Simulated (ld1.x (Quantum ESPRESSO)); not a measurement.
# PBE TM dataset for platinum, scalar-relativistic all-electron reference.

platinum, norm-conserving Troullier–Martins (Kleinman–Bylander form), made with ld1.x (Quantum ESPRESSO) 7.5 (PBE, scalar-relativistic). Core [Kr] 4d10, reference 4f14 5s2 5p6 5d9 6s1 6p0. Waves: 5p (bound): rc 1.65 bohr; 5d (bound): rc 1.85 bohr; 4f (bound): rc 0.70 bohr; 5s (bound): rc 1.05 bohr. Local part: the s channel. Core correction: none.

Occupied shells without a wave of their own: 6s. They enter only through the test configuration that unscreens the potential.

Calculated quality:

```json
{
  "Largest excitation error": "-314 meV (all-electron minus pseudo) for 4f14 5s2 5p6 5d7 6s0 6p0, out of 7 test configurations"
}
```

A Bessel basis up to 400 Ry misses an occupied level by 0.88 Ry, so cutoffs and ghosts were not judged.

Generation and tests took about 4 s on one core of a shared server CPU.
